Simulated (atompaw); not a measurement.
Zr (Z = 40): PAW (atompaw) pseudisation with PBE, scalar-relativistic reference atom.

zirconium (Zr), PAW, made with atompaw 4.2.0.5 (PBE, scalar-relativistic). Core [Ar] 3d10, reference 4s2 4p6 4d2 5s2 5p0. Waves: 4s (bound): rc 1.38 bohr; 5s (bound): rc 2.70 bohr; 4p (bound): rc 2.45 bohr; 5p (bound, empty): rc 2.70 bohr; 4d (bound): rc 2.70 bohr; 4d channel at 0.45 Ry: rc 2.70 bohr. Local part: troulliermartins scheme with l = 3 at 0.5 Ry, radius 2.35 bohr. Core correction: smooth core density matched at 1.85 bohr. Augmentation charge: sinc compensation charge, radius 2.15 bohr; PAW radius 2.70 bohr; waves and projectors: custom polynom2 7 10 vanderbiltortho.

**Question.** Does the generator finish with these settings?

**Answer.** Yes, a potential is produced.

**Question.** Estimate the cutoffs (Ry, on a coarse ladder) from which the occupation-weighted sum of valence levels, in a spherical-Bessel basis at the reference potential, stays within 10 and 1 mRy of its value at 400 Ry.

**Answer.** 30 Ry and 70 Ry.

**Question.** What does a ghost test show?

**Answer.** No extra level below or beside the all-electron valence levels (s, p, d, f tested).

**Question.** Is the overlap operator S = 1 + Σ q|β⟩⟨β| positive definite (Bessel basis up to 400 Ry)?

**Answer.** Yes: its lowest eigenvalue is 0.35 (s channel).

Cost: the atompaw run behind this took 8.3 s of wall time on one thread (processor not recorded).
